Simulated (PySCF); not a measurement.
Molecule: SMILES C[CH2][GeH2][Se][GeH3], C$_{2}$H$_{10}$Ge$_{2}$Se.

Geometry (Å), atoms numbered from 1 in this order:
```xyz
15

C    -1.671   -1.357    0.528
C    -1.504    0.098    0.116
Ge   -0.679    0.334   -1.646
Se    1.361   -0.858   -1.783
Ge    2.353    0.162    0.092
H    -2.119   -1.442    1.530
H    -2.321   -1.905   -0.172
H    -0.702   -1.880    0.547
H    -2.475    0.622    0.078
H    -0.886    0.649    0.844
H    -0.414    1.826   -1.932
H    -1.546   -0.276   -2.765
H     3.845   -0.204    0.050
H     1.723   -0.361    1.397
H     2.167    1.690    0.017
```

Geometry PBE0-D3(BJ)/def2-SVP throughout; GIAO in PySCF 2.14.0 with density-fitted response routines, gas phase, one conformer, non-relativistic; equivalent atoms averaged; basis pcSseg-1.

(1) How do the absolute shieldings σ depend on the functional? (ppm; last column core-seconds on shared hosts with different chips, so compare them loosely; the GGAs took longer than the global hybrids here, which isn't the general rule, and the cause wasn't traced)

(2) Which nucleus moves most, in ppm?

## Answers

(1) 
```csv
functional,kind,C1,C2,Ge3,Ge5,Se4,H11/H12,H13/H14/H15,H6/H7/H8,H9/H10,core-s
HF,Hartree–Fock,181.7,187.0,1560.7,1658.0,2627.0,27.31,27.44,30.47,31.08,40
LDA,LDA,172.6,168.7,1288.9,1425.6,2277.1,25.55,25.81,29.64,29.62,62
PBE,GGA,169.9,167.8,1326.7,1449.3,2302.2,26.24,26.46,29.98,30.07,70
BLYP,GGA,164.4,161.6,1297.1,1421.6,2225.8,26.47,26.67,30.11,30.22,73
BP86,GGA,169.3,167.0,1317.1,1440.0,2281.7,26.25,26.47,30.03,30.13,73
OPBE,GGA,174.7,173.8,1357.3,1466.6,2357.9,26.40,26.60,30.03,30.16,70
KT2,GGA,172.6,171.3,1394.2,1513.4,2347.7,26.25,26.48,29.94,30.05,73
KT3,GGA,170.9,170.1,1388.3,1499.1,2329.9,26.64,26.85,30.08,30.25,70
B97-D,GGA,167.9,165.6,1317.6,1435.6,2246.1,26.48,26.68,30.14,30.27,73
B3LYP,global hybrid,168.9,168.0,1352.3,1470.7,2322.3,26.61,26.80,30.15,30.38,59
PBE0,global hybrid,174.7,175.0,1393.6,1508.4,2411.2,26.46,26.66,30.06,30.31,40
mPW1PW91,global hybrid,173.7,173.9,1386.0,1499.3,2398.2,26.52,26.72,30.11,30.36,39
WP04,global hybrid,160.0,158.8,1326.1,1426.6,2190.6,27.30,27.47,30.37,30.64,38
B97-2,global hybrid,173.2,173.3,1382.3,1494.4,2373.1,26.61,26.80,30.15,30.40,36
BHandHLYP,global hybrid,174.3,175.9,1433.3,1543.3,2446.8,26.85,27.01,30.22,30.61,37
CAM-B3LYP,range-separated hybrid,173.3,173.7,1377.6,1495.9,2385.1,26.62,26.81,30.13,30.42,55
wB97X-D,range-separated hybrid,174.8,176.4,1395.1,1508.8,2421.6,26.66,26.85,30.19,30.52,54
LC-wPBE,range-separated hybrid,180.1,182.8,1410.0,1521.8,2480.1,26.68,26.88,30.19,30.54,65
```

(2) Se4 (selenium bonded to 2 Ge): from 2190.6 ppm with WP04 to 2627.0 ppm with HF. The smallest spread is 0.83 ppm, at H6/H7/H8. Proton shifts span only some 12 ppm, so a few tenths of a ppm matter as much there as several ppm in carbon.

Relativistic effects, spin–orbit coupling among them, are left out; they matter for Ge, Se and for the light atoms bonded to it.
